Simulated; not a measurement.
All-electron atom: Sn I in [Kr] 4d10 5s2 5p1 6p1 (not the ground configuration). All-electron calculation, scalar-relativistic Kohn-Sham, LDA (Slater exchange, Perdew-Wang correlation), spin-polarised, spherical densities, point nucleus; open shells are filled with parallel spins first (spin-orbit coupling, left out, can overturn this in heavy ions). Program: a radial shooting solver on a logarithmic mesh with Libxc functionals.

Local quantities along the radius. ELF = 1/(1 + alpha^2) is the electron localisation function; alpha = (tau - tau_W)/tau_unif compares the Pauli kinetic energy density with that of the uniform gas (summed over spins); r v_xc is r times the local exchange-correlation potential of spin up (hartree bohr); -r V(r) is the screened charge that the Kohn-Sham potential of spin up presents (atomic units). tau is taken from the large components.

r (bohr),ELF,alpha,r v_xc,-r V(r)
0.002288,0.999,0.02470,-0.1041,49.42
0.002685,0.999,0.02578,-0.1197,49.32
0.003176,0.999,0.02734,-0.1383,49.20
0.003727,0.999,0.02934,-0.1581,49.06
0.004409,0.999,0.03216,-0.1815,48.88
0.005173,0.999,0.03575,-0.2061,48.69
0.00612,0.998,0.04087,-0.2345,48.45
0.007182,0.998,0.04757,-0.2637,48.19
0.008496,0.997,0.05747,-0.2964,47.86
0.01005,0.995,0.07188,-0.3306,47.48
0.01179,0.992,0.09226,-0.3638,47.07
0.01395,0.985,0.1252,-0.3982,46.56
0.01637,0.970,0.1751,-0.4294,46.01
0.01937,0.936,0.2610,-0.4592,45.36
0.02273,0.864,0.3969,-0.4837,44.65
0.02688,0.717,0.6285,-0.5056,43.80
0.03155,0.526,0.9489,-0.5246,42.90
0.03732,0.368,1.312,-0.5475,41.83
0.0438,0.316,1.472,-0.5791,40.70
0.05181,0.371,1.302,-0.6281,39.38
0.0608,0.509,0.9813,-0.6890,38.00
0.07192,0.664,0.7111,-0.7589,36.42
0.08508,0.748,0.5807,-0.8220,34.69
0.09984,0.743,0.5877,-0.8646,32.92
0.1181,0.632,0.7634,-0.8863,30.94
0.1386,0.441,1.126,-0.8939,28.95
0.1639,0.317,1.468,-0.9152,26.76
0.1924,0.373,1.296,-0.9735,24.61
0.2276,0.571,0.8666,-1.066,22.31
0.2671,0.724,0.6174,-1.144,20.12
0.3159,0.767,0.5518,-1.175,17.89
0.3708,0.677,0.6915,-1.139,15.86
0.4386,0.380,1.277,-1.053,13.82
0.5188,0.188,2.076,-0.9987,11.88
0.6088,0.318,1.464,-1.045,10.13
0.7202,0.645,0.7419,-1.148,8.407
0.8452,0.760,0.5614,-1.212,6.890
0.9998,0.730,0.6076,-1.211,5.502
1.173,0.609,0.8008,-1.150,4.420
1.388,0.426,1.160,-1.056,3.528
1.629,0.301,1.525,-0.9720,2.882
1.927,0.287,1.576,-0.9110,2.377
2.261,0.382,1.271,-0.8711,2.018
2.675,0.521,0.9580,-0.8239,1.724
3.139,0.544,0.9149,-0.7564,1.486
3.713,0.293,1.553,-0.6599,1.257
4.392,0.038,5.008,-0.5584,1.049
5.154,0.011,9.498,-0.5089,0.9044
6.097,0.047,4.486,-0.5461,0.8427
7.155,0.248,1.743,-0.6182,0.8235
8.464,0.446,1.114,-0.6722,0.7939
9.932,0.473,1.056,-0.6753,0.7377
11.75,0.376,1.287,-0.6182,0.6430
13.79,0.209,1.945,-0.5143,0.5223
16.31,0.063,3.845,-0.3777,0.3795
19.14,0.011,9.473,-0.2497,0.2500
22.64,0.001,32.31,-0.1410,0.1410

On this mesh the ELF has minima near r = 0.044, 0.16, 0.52, 1.9, 5.2 bohr, which separate the shells, and maxima near 0.085 (0.75), 0.32 (0.77), 0.85 (0.76), 3.1 (0.54), 9.9 (0.47).

Run time: the calculation behind this needed 0.3 s on one thread (processor not recorded).
